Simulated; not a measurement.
`B[SiH](C)CF` + `ClC[SiH2]Cl` → `B[SiH2]CCl` + `C[SiH](Cl)CF`  (redistribution)

Gas-phase electronic energies from the program, PBE0-D4/def2-TZVP geometries. CBS: MP2 limit from def2 TZ/QZ plus the TZ coupled-cluster correction, frozen cores. DFT in def2-TZVPP. One conformer a species, not always the lowest. Close contacts that the SMILES don't draw, and that count in the energies: Cl···B 2.22 Å in `B[SiH2]CCl`.

```
             level  ΔE (kJ/mol)  difference from CCSD(T)/CBS
            PBE-D4        -23.8                        -14.5
         r2SCAN-D4        -16.7                         -7.4
           PBE0-D4        -18.4                         -9.1
           ωB97M-V        -13.8                         -4.5
            B2PLYP         -5.5                          3.8
               PBE        -20.9                        -11.6
            r2SCAN        -16.3                         -7.0
              PBE0        -16.2                         -6.9
SCS-MP2/def2-TZVPP         -5.1                          4.2
   CCSD/def2-TZVPP         -2.3                          7.0
CCSD(T)/def2-TZVPP         -9.1                          0.2
     HF/def2-QZVPP         27.6                         36.9
SCS-MP2/def2-QZVPP         -4.9                          4.4
      HF/CBS(def2)         27.7                         37.0
     MP2/CBS(def2)        -13.9                         -4.6
    CCSD/CBS(def2)         -2.5                          6.8
       CCSD(T)/CBS         -9.3                            0
```

Largest T1 diagnostic among the species: 0.011.

The D4 term adds −5.0 kJ/mol with B3LYP and −2.3 kJ/mol with PBE0; it sums over pairs of atoms, weighted by their polarisabilities, and B3LYP, whose exchange is more repulsive, gets the larger term. From PBE to PBE0 (25 % exact exchange), in def2-TZVPP and without D4, ΔE moves by +4.7 kJ/mol.

B3LYP here is the variant with VWN-RPA as its local correlation; programs differ in this.

CCSD(T)/CBS has its own doubt, a few kJ/mol and more with outer-core shells, so smaller differences from it don't rank the levels.

Wall-clock times of runs on species here (8 to 13 atoms): PBE-D4/def2-TZVPP single point (4 runs), 2.6 to 5.5 s each; r2SCAN-D4/def2-TZVPP single point (4 runs), 4.4 to 9.5 s each; B97M-V/def2-TZVPP single point (3 runs), 11 to 16 s each; MP2/def2-QZVPP single point (4 runs), 24 to 39 s each; PBE0-D4/def2-TZVP relaxation (4 runs), 28 to 51 s each; PBE0-D4/def2-TZVP vibrational analysis (3 runs), 2.9 to 4 min each. They ran on 2 to 4 threads of various Arm Neoverse and Intel Xeon processors (where recorded). Some hosts were shared, and the program was a development build.
